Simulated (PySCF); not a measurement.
## Electronic structure of Cf⁶⁵⁺ (californium, charge +65) at the PBE0 level

Configuration: [Ar] 3d10 4s2 4p3, high-spin 4S determinant. Calculation: PySCF 2.14, in an uncontracted even-tempered set (17 s from 11 bohr⁻², ratio 2.5; 11 p from 14 bohr⁻², ratio 2.5; 7 d from 26 bohr⁻², ratio 2.5; 4 f from 67 bohr⁻², ratio 2.7; 4 g from 100 bohr⁻², ratio 2.7); no relativity, point nucleus.

```json
{
 "Total energy": "-26153.64 hartree",
 "One-electron energy": "-30018.50 hartree",
 "Hartree (Coulomb) energy": "4184.51 hartree",
 "Exchange-correlation energy": "-319.64 hartree",
 "Kinetic energy": "26136.74366 hartree",
 "⟨S²⟩": "3.7500",
 "⟨L²⟩": "0.000",
 "Sum of ⟨r⟩": "4.453 bohr",
 "Sum of ⟨r²⟩": "0.9339 bohr²",
 "Density at the nucleus (Gaussians lack the cusp)": "674000 bohr⁻³",
 "Spin density at the nucleus": "-9.50 bohr⁻³"
}
```

```csv
shell,electrons,mean orbital energy (hartree),"rms radius, mean of both spins (bohr)"
1s α,1,-4365.40328,0.0178
1s β,1,-4365.19623,0.0178
2s α,1,-889.38167,0.0695
2s β,1,-889.27008,0.0695
2p α,3,-867.25910,0.0595
2p β,3,-867.07126,0.0595
3s α,1,-330.19781,0.167
3s β,1,-329.99840,0.167
3p α,3,-319.79195,0.158
3p β,3,-319.53973,0.158
3d α,5,-300.85554,0.137
3d β,5,-300.68444,0.137
4s α,1,-167.81490,0.325
4s β,1,-166.78059,0.325
4p α,3,-163.22154,0.315
```

A non-relativistic calculation at this Z misses sizeable relativistic shifts. Spin-orbit coupling, which splits the p, d and f shells strongly at this Z, is absent. Spin-orbit coupling is strong in this species (close to jj coupling), so the high-spin LS determinant is a model state, not a physical level.
